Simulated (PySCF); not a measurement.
**U⁵¹⁺: ionisation energy**

U⁵¹⁺ [Kr] 4d5 (6S) → U⁵²⁺ [Kr] 4d4 (5D), as a difference of total energies. All numbers are calculated (PySCF 2.14, scalar relativity by spin-free X2C-1e, in an even-tempered Gaussian basis (18 s from 6.6 bohr⁻², ratio 2.5; 14 p from 8.6 bohr⁻², ratio 2.5; 8 d from 8.6 bohr⁻², ratio 2.5; 4 f from 39 bohr⁻², ratio 2.7; 3 g from 58 bohr⁻², ratio 2.7)). Correlated levels: outer shells: [Ar] 3d10 frozen; virtual orbitals above 40 to 60 times the deepest correlated orbital energy dropped. The calculations carry no spin-orbit coupling.

```tsv
method	ionisation energy (eV)
UHF	2974.8
BP86	2974.3
B2PLYP	2974.7
MP2 (outer shells)	2974.7
SCS-MP2 (outer shells)	2974.5
```

Spin-orbit coupling is strong in these open shells (close to jj coupling). The scalar numbers leave it out and a first-order estimate fails, so it can dominate the gap to the real levels.

Breit and QED terms and the two-electron picture change are absent.

For comparison: 2938 ± 4 eV (theoretical estimate listed by NIST; NIST Atomic Spectra Database, ionization energies).
